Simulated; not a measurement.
Species: neutral moscovium. Configuration: [Rn] 5f14 6d10 7s2 7p3 (a chosen configuration; the ground configuration is not known). All-electron calculation, scalar-relativistic Kohn-Sham, SCAN, spin-polarised, spherical densities, finite nucleus; open shells are filled with parallel spins first (spin-orbit coupling, left out, can overturn this in heavy ions); meta-GGA in the generalised Kohn-Sham scheme; Fermi nuclear charge, rms radius 6.1 fm (estimated from 0.836 A^(1/3) + 0.57 fm). Program: a radial shooting solver on a logarithmic mesh with Libxc functionals.

Normalised radial functions P(r) = r R(r), r in bohr:

r           6d up    7s up    7p up
0.002163   0.0003   0.0803   0.0065
0.003496   0.0009   0.0784   0.0128
0.005649   0.0030   0.0563   0.0244
0.00913    0.0098   0.0045   0.0428
0.01475    0.0299  -0.0697   0.0646
0.02384    0.0805  -0.1125   0.0705
0.03853    0.1748  -0.0312   0.0231
0.06227    0.2504   0.1363  -0.0734
0.1006     0.0970   0.0595  -0.0682
0.1626    -0.2835  -0.2088   0.1074
0.2628    -0.1324   0.1063   0.0245
0.4248     0.4751   0.1694  -0.1805
0.6865    -0.0593  -0.4186   0.1759
1.109     -0.9164   0.1869   0.1729
1.793     -0.7064   0.8139  -0.4162
2.897     -0.2145   0.4808  -0.6291
4.682     -0.0278   0.0981  -0.3340
7.567     -0.0008   0.0043  -0.0669

6d up: eigenvalue -21.727 eV, 3 radial nodes at r = 0.114, 0.289, 0.669 bohr, <r> = 1.48 bohr, 90 % of the charge inside 2.19 bohr. 7s up: eigenvalue -18.848 eV, 6 radial nodes at r = 0.00942, 0.0422, 0.111, 0.238, 0.481, 1.02 bohr, <r> = 2.12 bohr, 90 % of the charge inside 3.09 bohr. 7p up: eigenvalue -5.226 eV, 5 radial nodes at r = 0.0436, 0.123, 0.273, 0.569, 1.29 bohr, <r> = 3.19 bohr, 90 % of the charge inside 4.73 bohr.

Timing: the calculation behind this took 0.46 s on one thread (processor not recorded).
